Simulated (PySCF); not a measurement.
Molfile (atoms numbered from 1):
```
C8H13FO
     RDKit          3D

 23 22  0  0  0  0  0  0  0  0999 V2000
    2.5599   -0.4437    0.4362 C   0  0  0  0  0  0  0  0  0  0  0  0
    1.7332    0.6587   -0.1304 C   0  0  0  0  0  0  0  0  0  0  0  0
    0.4044    0.7719   -0.2956 C   0  0  0  0  0  0  0  0  0  0  0  0
   -0.0460    1.9722   -1.0153 C   0  0  0  0  0  0  0  0  0  0  0  0
   -1.0360    2.1769   -1.6345 O   0  0  0  0  0  0  0  0  0  0  0  0
    0.8716    2.9982   -0.9556 F   0  0  0  0  0  0  0  0  0  0  0  0
   -0.7155   -0.2043    0.0555 C   0  0  0  0  0  0  0  0  0  0  0  0
   -1.1993   -0.8662   -1.2425 C   0  0  0  0  0  0  0  0  0  0  0  0
   -1.8744    0.5637    0.7109 C   0  0  0  0  0  0  0  0  0  0  0  0
   -0.2918   -1.3010    1.0359 C   0  0  0  0  0  0  0  0  0  0  0  0
    2.2839   -0.6702    1.4623 H   0  0  0  0  0  0  0  0  0  0  0  0
    2.4447   -1.3537   -0.1503 H   0  0  0  0  0  0  0  0  0  0  0  0
    3.6095   -0.1621    0.4184 H   0  0  0  0  0  0  0  0  0  0  0  0
    2.3303    1.4863   -0.4937 H   0  0  0  0  0  0  0  0  0  0  0  0
   -1.9965   -1.5716   -1.0204 H   0  0  0  0  0  0  0  0  0  0  0  0
   -0.3843   -1.4046   -1.7223 H   0  0  0  0  0  0  0  0  0  0  0  0
   -1.5810   -0.1227   -1.9351 H   0  0  0  0  0  0  0  0  0  0  0  0
   -1.5250    1.0975    1.5930 H   0  0  0  0  0  0  0  0  0  0  0  0
   -2.6477   -0.1363    1.0183 H   0  0  0  0  0  0  0  0  0  0  0  0
   -2.3216    1.2761    0.0255 H   0  0  0  0  0  0  0  0  0  0  0  0
   -1.1667   -1.8931    1.2972 H   0  0  0  0  0  0  0  0  0  0  0  0
    0.4391   -1.9729    0.6002 H   0  0  0  0  0  0  0  0  0  0  0  0
    0.1043   -0.8721    1.9521 H   0  0  0  0  0  0  0  0  0  0  0  0
  1  2  1  0
  2  3  2  0
  3  4  1  0
  4  5  2  0
  4  6  1  0
  3  7  1  0
  7  8  1  0
  7  9  1  0
  7 10  1  0
  1 11  1  0
  1 12  1  0
  1 13  1  0
  2 14  1  0
  8 15  1  0
  8 16  1  0
  8 17  1  0
  9 18  1  0
  9 19  1  0
  9 20  1  0
 10 21  1  0
 10 22  1  0
 10 23  1  0
M  END
```

PySCF 2.14.0 with density-fitted response routines calculation with geometry: GFN2-xTB and PBE0/pcSseg-1 with gauge-including orbitals; a single conformation, non-relativistic, equivalent nuclei averaged, isolated molecule.

Scale: $^{13}$C (186.93 ppm), $^{1}$H (31.72 ppm) against TMS; $^{17}$O (336.08 ppm) against H2O; $^{19}$F (170.95 ppm) against CFCl3 (reference shieldings calculated alike).

```csv
atoms,nucleus,count,δ (ppm)
O5,$^{17}$O,1,?
C1,$^{13}$C,1,18.1
F6,$^{19}$F,1,34.5
C2,$^{13}$C,1,153.4
H15/H16/H17/H18/H19/H20/H21/H22/H23,$^{1}$H,9,1.41
C3,$^{13}$C,1,144.7
C4,$^{13}$C,1,165.9
C8/C9/C10,$^{13}$C,3,?
H11/H12/H13,$^{1}$H,3,2.25
C7,$^{13}$C,1,39.7
H14,$^{1}$H,1,?
```

Problem. Complete the table.

Solution. 
- C8/C9/C10: 31.3 ppm, methyl carbon; aliphatic region, no heteroatom directly attached
- H14: 7.63 ppm, hydrogen on a β carbon of a C=C–C=O unit; olefinic region
- O5: 434.2 ppm, carbonyl oxygen

Shifts are as computed. Against solution values, carbons near 30 ppm lie about +3 ppm off and those near 130 ppm about +5 ppm. Of 1211 compounds with measured shifts, 218 miss one by over three times the rms of a fit or turn the order of signals round; such compounds aren't used in these exercises. Unscaled 19F shifts against computed CFCl3 carry errors that often reach 10 to 50 ppm. Unscaled 17O shifts of doubly bonded oxygen tend to come out too high, by tens of ppm or more. Experimental scales use liquid or dissolved standards, which lie at an offset from isolated H2O (liquid H2O: subtract about 36 ppm).

The PBE0/pcSseg-1 NMR shielding run behind this (23 atoms in its input) took 2.3 min on one thread (processor not recorded).
